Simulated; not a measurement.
Compare A (`ClC1[SiH2][SiH2]1`) with its isomer B (`Cl[SiH]1C[SiH2]1`).

Isolated molecules relaxed with PBE0-D4/def2-TZVP; ΔE leaves out vibrations. CCSD(T)/CBS adds triple-zeta CCSD(T) − MP2 to the extrapolated MP2 energy (def2 sets, frozen cores). DFT in def2-TZVPP. B3LYP here is the variant with VWN-RPA as its local correlation; programs differ in this. Close contacts that the SMILES don't draw, and that count in the energies: H···Si 1.61 Å in `ClC1[SiH2][SiH2]1`.

A:

```xyz
9

Cl   -0.4115    2.2465   -1.0591
C     0.2303    0.9991    0.0359
Si    1.5127   -0.2270   -0.7764
Si   -0.8121   -0.5148    0.1760
H     0.5603    1.4525    0.9655
H     1.7647   -0.8486    0.5998
H     0.1277   -1.3724   -0.8155
H    -2.0700   -0.5205   -0.6000
H    -0.9021   -1.2149    1.4738
```

B:

Z-matrix (Å, degrees):
```
Si
C 1 1.877
Si 1 2.242 2 54.4
Cl 1 2.051 2 116.2 3 -112.4
H 1 1.479 2 117.3 3 114.7
H 2 1.089 1 117.1 3 109.9
H 2 1.089 1 117.6 3 -113.5
H 3 1.481 1 121.4 2 -99.5
H 3 1.482 1 122.5 2 101.1
```

Question: Which is lower in electronic energy at CCSD(T)/CBS, and by how much? (Best estimate.)

Answer: the program gave: B, by 48.7 kcal/mol.

Question: Give E(B) − E(A) in kcal/mol with PBE-D4, CCSD(T)/def2-TZVPP, B2PLYP, BLYP-D4, r2SCAN-D4, B3LYP, CCSD/def2-TZVPP. (Best estimate.)

Answer: The calculation gave: PBE-D4 -45.9, CCSD(T)/def2-TZVPP -48.0, B2PLYP -49.2, BLYP-D4 -44.7, r2SCAN-D4 -51.0, B3LYP -48.6, CCSD/def2-TZVPP -49.0. None reverses the order clearly.

Question: Does the order hold for the free energy at 298.15 K (harmonic terms from PBE0-D4)? (Estimate.)

Answer: the program gave: Yes: G(B) − G(A) = -47.8 kcal/mol.

Largest T1 diagnostic: 0.015.

From BLYP to BHLYP (50 % exact exchange), in def2-TZVPP and without D4, E(B) − E(A) moves by −4.6 kcal/mol. Leaving LDA and LC-ωPBE aside and taking each functional with its dispersion term where it has one, the values, not all of them listed here, spread over 6.9 kcal/mol, from r2SCAN0-D4 to BLYP-D4. LDA lies +2.0 kcal/mol from PBE without D4.

Wall-clock times of runs on species here (9 atoms): BLYP-D4/def2-TZVPP single point (2 runs), 2.5 to 3.3 s each; LC-wPBE/def2-TZVPP single point (2 runs), 3.2 to 4.2 s each; PBE0-D4/def2-TZVPP single point (2 runs), 3.8 to 5 s each; r2SCAN0-D4/def2-TZVPP single point (2 runs), 6.5 to 8.5 s each; PBE0-D4/def2-TZVP relaxation (2 runs), 36 to 42 s each; PBE0-D4/def2-TZVP vibrational analysis (2 runs), 2.3 to 2.9 min each. They ran on 2 threads of Arm Neoverse V1 or Arm Neoverse V2. The hosts were shared, so the times are rough. The program was a development build.
